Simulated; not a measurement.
Numerical settings for the nobelium ion No3+, [Rn] 5f13. Calculated with a radial shooting solver on a logarithmic mesh with Libxc functionals: Dirac Kohn-Sham, PBEsol, spin-unpolarised, spherical densities, point nucleus; open shells fill j = l - 1/2 first. The defaults (mesh step 0.008 in ln r, mesh end at 40 bohr or more with all orbitals vanishing there, Anderson mixing 0.5 over 9 steps, residual threshold near 1e-9 with the energy settled to 1e-9 hartree or 1e-11 of itself, here a cap of 96 iterations) give E = -36801.762 hartree and 5f7/2 at -35.200 eV in 15 iterations. Run on one thread of a shared host, so times are rough (Intel(R) Xeon(R) 6975P-C): 0.17 s of CPU time, 0.17 s wall, 15 iterations on 2546 mesh points. Changes against that run (0 stands for a change within the tolerance of the run):

mesh step in ln r 0.05: iterations 15; converged yes; E (mhartree) +0.608; e(5f7/2) (meV) -0.118; CPU (s) 0.04
mesh step in ln r 0.12: iterations 4; converged no; E (mhartree) diverged; CPU (s) 0.01
mesh step in ln r 0.2: iterations 4; converged no; E (mhartree) diverged; CPU (s) 0.01
mesh end (bohr) 12: iterations 15; converged yes; E (mhartree) 0; e(5f7/2) (meV) 0; CPU (s) 0.17
mesh end (bohr) 1: iterations 14; converged level above zero; E (mhartree) +3.22e+05; e(5f7/2) (meV) +4.35e+05; CPU (s) 0.11
residual threshold 1e-16: iterations 96; converged no; E (mhartree) 0; e(5f7/2) (meV) 0; CPU (s) 0.48
residual threshold 1e-13: iterations 23; converged yes; E (mhartree) 0; e(5f7/2) (meV) 0; CPU (s) 0.22
mixing 1.5: iterations 17; converged yes; E (mhartree) 0; e(5f7/2) (meV) 0; CPU (s) 0.19
linear mixing, mixing 0.2: iterations 90; converged yes; E (mhartree) 0; e(5f7/2) (meV) 0; CPU (s) 0.74
linear mixing, mixing 0.5: iterations 30; converged yes; E (mhartree) 0; e(5f7/2) (meV) 0; CPU (s) 0.27
mixing history 2: iterations 24; converged yes; E (mhartree) 0; e(5f7/2) (meV) 0; CPU (s) 0.23
iteration cap 2: iterations 2; converged no; E (mhartree) +9.04e+03; e(5f7/2) (meV) -4.58e+04; CPU (s) 0.04

Settled on a wrong energy, with an occupied level pushed above zero by the early mesh end: mesh end (bohr) 1 (+322 hartree). Apart from these: no run marked as converged misses the energy by more than 1 mhartree. A mesh that ends early acts as a hard wall.
